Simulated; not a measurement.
Initial-state core-level shifts of the dubnium ion Db+ when its valence configuration changes from [Rn] 5f14 6d2 7s2. All-electron calculation, non-relativistic Kohn-Sham, PBE, spin-polarised, spherical densities, point nucleus; open shells are filled with parallel spins first (spin-orbit coupling, left out, can overturn this in heavy ions); relativity is left out, which matters for an element this heavy. Program: a radial shooting solver on a logarithmic mesh with Libxc functionals. Shifts are changes of the shell-averaged eigenvalues in eV (positive: less bound); the change of the density at the nucleus, which sets a Mossbauer isomer shift, is in e/bohr^3, on a base of 8.393e+05.

valence                    2s       2p       3p       4p  density at nucleus
5f14 6d1 7s2 7p1       -4.300   -4.300   -4.262   -4.247               +8.17
5f14 6d2.5 7s1.5       +1.651   +1.651   +1.635   +1.629              -11.01
5f14 6d2 7s1 7p1       -0.859   -0.858   -0.861   -0.863              -16.35
5f13 6d2.5 7s1.5 7p1  -10.890  -10.783  -11.280  -11.006              +14.02
5f13 6d3 7s2           -8.269   -8.163   -8.676   -8.411              +18.79
5f14 6d3 7s1           +3.279   +3.279   +3.250   +3.239              -20.89
5f14 6d2 7p2           -1.821   -1.819   -1.827   -1.831              -35.36
5f12 6d2 7s2 7p2      -25.773  -25.552  -26.529  -25.894              +56.19
5f13.5 6d2.5 7s2       -4.117   -4.065   -4.316   -4.190               +9.37

Timing: 10 timed runs behind this took 0.26 to 0.29 s of wall time each (median 0.27 s), on one thread (processor not recorded).
